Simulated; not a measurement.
`[SiH3]CN[SiH2]Cl` + `N#C[Si](F)(Cl)Cl` → `F[SiH2]NC[SiH3]` + `N#C[Si](Cl)(Cl)Cl`  (redistribution)

Computed with an electronic-structure code on PBE0-D4/def2-TZVP structures; ΔE is electronic, products minus reactants. CCSD(T)/CBS is the MP2 limit (def2-TZVPP, def2-QZVPP) plus CCSD(T) − MP2 in def2-TZVPP, frozen cores. One conformer a species, not always the lowest.

`[SiH3]CN[SiH2]Cl`:

Cartesian coordinates in Å:
```
Si 1.362 -1.655 0.469
C -0.243 -0.729 0.109
N 0.028 0.588 -0.453
Si -0.997 1.928 -0.238
Cl -2.829 1.766 -1.192
H 2.130 -0.959 1.533
H 1.075 -3.052 0.891
H 2.183 -1.682 -0.773
H -0.779 -0.604 1.057
H -0.899 -1.336 -0.530
H 0.613 0.567 -1.275
H -1.320 2.049 1.201
H -0.323 3.118 -0.800
```

`N#C[Si](F)(Cl)Cl`:

Cartesian coordinates in Å:
```
N -0.004 -1.823 -1.675
C -0.038 -0.976 -0.896
Si -0.064 0.371 0.342
F -1.570 0.694 0.655
Cl 0.825 1.992 -0.437
Cl 0.852 -0.258 2.012
```

`F[SiH2]NC[SiH3]`:

```xyz
13

F    -0.064   -2.567   -0.965
Si   -1.075   -1.439   -0.436
N    -0.522   -0.570    0.912
C     0.522    0.438    0.964
Si    0.837    1.426   -0.617
H    -1.252   -0.509   -1.573
H    -2.311   -2.140   -0.027
H    -0.739   -0.957    1.818
H     1.492    0.013    1.261
H     0.276    1.189    1.726
H    -0.379    2.160   -1.054
H     1.908    2.402   -0.283
H     1.308    0.555   -1.725
```

`N#C[Si](Cl)(Cl)Cl`:

Cartesian coordinates in Å:
```
N 0.960 0.380 -2.269
C 0.516 0.205 -1.221
Si -0.189 -0.075 0.447
Cl 1.327 -0.507 1.701
Cl -1.482 -1.614 0.327
Cl -1.132 1.612 1.016
```

```csv
species,CCSD(T)/CBS(def2) energy (Eh)
`[SiH3]CN[SiH2]Cl`,-1135.56713
`N#C[Si](F)(Cl)Cl`,-1401.34551
`F[SiH2]NC[SiH3]`,-775.59497
`N#C[Si](Cl)(Cl)Cl`,-1761.31365
```

Question: Work out ΔE.

Answer: ΔE = (-775.59497) + (-1761.31365) − (-1135.56713) − (-1401.34551) = 0.00402 Eh = +10.6 kJ/mol.

Largest T1 diagnostic among the species: 0.012.

In def2-TZVPP, CCSD(T) changes the Hartree–Fock value by −8.8 kJ/mol (the triples alone add −1.4 kJ/mol) and MP2 changes it by −11.4 kJ/mol. The D4 term adds −4.9 kJ/mol with B3LYP and −2.5 kJ/mol with PBE0; it sums over pairs of atoms, weighted by their polarisabilities, and B3LYP, whose exchange is more repulsive, gets the larger term.

B3LYP here is the variant with VWN-RPA as its local correlation; programs differ in this.

Wall-clock times of runs on species here (6 to 13 atoms): PBE0-D4/def2-TZVPP single point (4 runs), 2.1 to 5.5 s each; MP2/def2-QZVPP single point (4 runs), 9 to 50 s each; PBE0-D4/def2-TZVP relaxation (4 runs), 16 to 57 s each; CCSD(T)/def2-TZVPP single point (4 runs), 30 s to 5.9 min each; PBE0-D4/def2-TZVP vibrational analysis (2 runs), 65 to 75 s each. They ran on 4 threads of Arm Neoverse V1 or Intel Xeon 6975P-C (where recorded). Some hosts were shared, so the times are rough. The program was a development build.
